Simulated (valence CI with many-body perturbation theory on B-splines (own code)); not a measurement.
Values are calculated unless marked as measured or tabulated.
# From CI to CI+MBPT in Db

Level of theory: configuration interaction combined with many-body perturbation theory (CI+MBPT): five valence electrons over a frozen Dirac-Fock core [Rn] 5f14, a basis of 7 s, 7 p, 8 d, 6 f, 4 g, 1 h functions for each j, with the one-electron correlation potential Σ1 (screened to all orders), the two-electron term Σ2, the three-electron term Σ3, Breit, model QED; selected single and double excitations, second order for the rest, scaled by the run's own slope (own B-spline code, finite nucleus).

With an open or low-lying d shell, typical errors are a few hundred cm⁻¹, and configurations can be misplaced against each other by 1,000 to 3,000. Among the levels kept, up to 1300 cm⁻¹ of a level comes from second order outside the variational space, and about a tenth of that is noise between levels of different J, which matters for small intervals.

Each rung adds one term. CI alone is the Dirac-Coulomb CI over the frozen core; QED comes last and gives the full result, which names the levels. Energies are above (6d3/2^3 7s^2) J=3/2 on the same rung, in cm⁻¹.

Levels are named by their leading jj configuration (3d3/2^4 stands for four electrons in 3d with j = 3/2), which in mixed levels can hold well under half, so a name can repeat and another be missing. Letters in brackets count levels of one name in rising energy.

| Level | CI alone | Σ1 | Σ2 | Σ3 | Breit | QED | Full |
| --- | --- | --- | --- | --- | --- | --- | --- |
| (6d3/2^2 6d5/2 7s^2) J=5/2 | 3938 | +1190 | -288 | -4.8 | -74 | +21 | 4783 |
| (6d3/2^2 6d5/2 7s^2) J=3/2 | 6618 | +1251 | -164 | +27 | -65 | +15 | 7682 |
| (6d3/2^2 7s^2 7p1/2) J=5/2 | 689 | +2323 | +4608 | -86 | +180 | +115 | 7828 |
| (6d3/2^2 6d5/2 7s^2) J=7/2 | 6428 | +1633 | -72 | -19 | -101 | +31 | 7900 |
| (6d3/2^2 6d5/2 7s^2) J=1/2 | 7691 | +1175 | -595 | +75 | -73 | -1.2 | 8272 |
| (6d3/2^2 6d5/2 7s^2) J=9/2 | 7802 | +1658 | +239 | -39 | -97 | +33 | 9597 |
| (6d3/2^2 7s^2 7p1/2) J=3/2 | 6379 | +2628 | +3448 | -153 | +144 | +78 | 12524 |
| (6d3/2 6d5/2^2 7s^2) J=5/2 [a] | 11401 | +2449 | -86 | +20 | -130 | +37 | 13691 |
| (6d3/2 6d5/2^2 7s^2) J=7/2 [a] | 11126 | +2630 | +350 | -36 | -129 | +46 | 13988 |
| (6d3/2^2 7s^2 7p1/2) J=1/2 | 7544 | +2787 | +3488 | +47 | +108 | +56 | 14028 |
| (6d3/2 6d5/2^2 7s^2) J=3/2 [a] | 12194 | +2929 | +226 | +30 | -143 | +39 | 15276 |
| (6d3/2 6d5/2^2 7s^2) J=9/2 | 12612 | +2797 | +232 | -49 | -145 | +52 | 15498 |
| (6d3/2 6d5/2 7s^2 7p1/2) J=5/2 [a] | 7894 | +3836 | +4275 | -109 | +80 | +115 | 16092 |
| (6d3/2 6d5/2^2 7s^2) J=1/2 | 13530 | +2799 | -40 | +63 | -139 | -3.0 | 16210 |
| (6d3/2 6d5/2 7s^2 7p1/2) J=7/2 | 7706 | +3967 | +4546 | -150 | +83 | +135 | 16288 |
| (6d3/2 6d5/2 7s^2 7p1/2) J=3/2 [a] | 8941 | +3496 | +3860 | -35 | +68 | +70 | 16400 |
| (6d3/2 6d5/2 7s^2 7p1/2) J=1/2 | 9271 | +3414 | +3646 | -40 | +59 | +70 | 16420 |
| (6d3/2 6d5/2^2 7s^2) J=5/2 [b] | 14909 | +3133 | +122 | +22 | -160 | +41 | 18067 |
| (6d3/2 6d5/2 7s^2 7p1/2) J=5/2 [b] | 11957 | +3667 | +3191 | +16 | +54 | +51 | 18938 |

The middle columns are the shifts that each term adds.

(1) How does the ionisation energy move along the ladder, and which term matters most?

Answers

(1) CI alone 6.3854, + Σ1 7.0149, + Σ2 7.0535, + Σ3 7.0294, + Breit 7.0385, + QED 7.0567 eV. The largest step is Σ1, 0.6294 eV. NIST lists 6.8 ± 0.5 eV (theoretical).

The calculation behind this took 18 min on one thread of Intel Xeon at 2.3 GHz. The host was shared with other jobs, which can slow a run.
